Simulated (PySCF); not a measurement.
Computational details: coordinates at the GFN2-xTB level, GIAO PBE0/pcSseg-1 shieldings, in PySCF 2.14 (one averaged value for each set of equivalent atoms, one computed conformer, no relativistic terms, in vacuum).

Scale: ¹H and ¹³C against TMS (reference shieldings calculated alike). Shifts are as computed. Against solution values, carbons near 30 ppm lie about +3 ppm off and those near 130 ppm about +5 ppm. Of 1211 compounds with measured shifts, 218 miss one by over three times the rms of a fit or turn the order of signals round; such compounds aren't used in these exercises. OH and NH positions are gas-phase values without hydrogen bonding to other molecules.

Q: Order these molecules by the shift of their most shielded carbon, lowest δ first.
A. CC1=C(C)OCC1
B. C=CO[SiH2]CC(=O)N=C
C. C=N[SiH2]C1CC1
D. O[SiH](O)n1cccc1

A: C (-4.3 ppm, three-membered-ring carbon), A (13.1 ppm, allylic methyl carbon), B (31.9 ppm, sp3 CH2 bonded to Si, α to a carbonyl), D (117.4 ppm, aromatic CH).

Q: Order these molecules by the shift of their most shielded carbon-bound hydrogen, lowest δ first.
A. O[SiH](O)n1cccc1
B. CC1=C(C)OCC1
C. C=CO[SiH2]CC(=O)N=C
D. C=CP1(=O)CCC1
E. C=N[SiH2]C1CC1

A: E (0.08 ppm, hydrogen on a three-membered-ring carbon), D (1.35 ppm, hydrogen on an sp3 CH2 in a ring), B (1.77 ppm, hydrogen on an allylic methyl carbon), C (2.31 ppm, hydrogen on an sp3 CH2 bonded to Si, α to a carbonyl), A (6.61 ppm, hydrogen on an aromatic CH).

Q: How many ¹³C and ¹H signals does each give (equivalence by symmetry and fast rotation, but not about amide C–N or C=N bonds)? `CC1=C(C)OCC1`, `C=CP1(=O)CCC1`, `O[SiH](O)n1cccc1`, `C=CO[SiH2]CC(=O)N=C`, `C=N[SiH2]C1CC1`

A: CC1=C(C)OCC1: 6 C, 4 H; C=CP1(=O)CCC1: 4 C, 7 H; O[SiH](O)n1cccc1: 2 C, 4 H; C=CO[SiH2]CC(=O)N=C: 5 C, 7 H; C=N[SiH2]C1CC1: 3 C, 6 H.

Cost: 5 timed runs behind this (PBE0/pcSseg-1 NMR shielding; inputs of 15 to 18 atoms) took 15 to 68 s of wall time each (median 21 s), on one thread of Arm Neoverse N1 or Intel Xeon 6975P-C (where recorded). Some hosts were shared, so the times are rough.
